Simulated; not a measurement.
Trend from Fe4+ to Hs4+: ionisation energy by Delta-SCF between NIST ground configurations, and size. All-electron calculation, scalar-relativistic Kohn-Sham, r2SCAN, spin-polarised, spherical densities, finite nucleus; open shells are filled with parallel spins first (spin-orbit coupling, left out, can overturn this in heavy ions); meta-GGA in the generalised Kohn-Sham scheme; Fermi nuclear charge, rms radius of each element as measured or else 0.836 A^(1/3) + 0.57 fm. Program: a radial shooting solver on a logarithmic mesh with Libxc functionals.

species,configuration,IE (eV),NIST (eV),kind,-e(HOMO) (eV),outermost,<r> outermost (bohr),r at 0.001 e/bohr^3 (bohr)
Fe4+,[Ar] 3d4,76.678,75.0,semi-emp.,65.793 (3d),3d,0.909,2.47
Ru4+,[Kr] 4d4,61.291,59,theory,53.719 (4d),4d,1.36,2.97
Os4+,[Xe] 4f14 5d4,56.717,55,theory,49.886 (5d),5d,1.52,3.14
Hs4+,[Rn] 5f14 6d4,51.828,51.2,semi-emp.,45.830 (6d),6d,1.74,3.38

Reference values: NIST Atomic Spectra Database (exp. = measured, semi-emp. = semi-empirical, theory = theoretical value adopted there). Open shells are spherical and high-spin; term and fine-structure splittings are not resolved. Spin-orbit splitting is averaged out at the scalar-relativistic level.

Cost: 8 timed runs behind this took 0.13 to 0.35 s of wall time each (median 0.24 s), on one thread (processor not recorded).
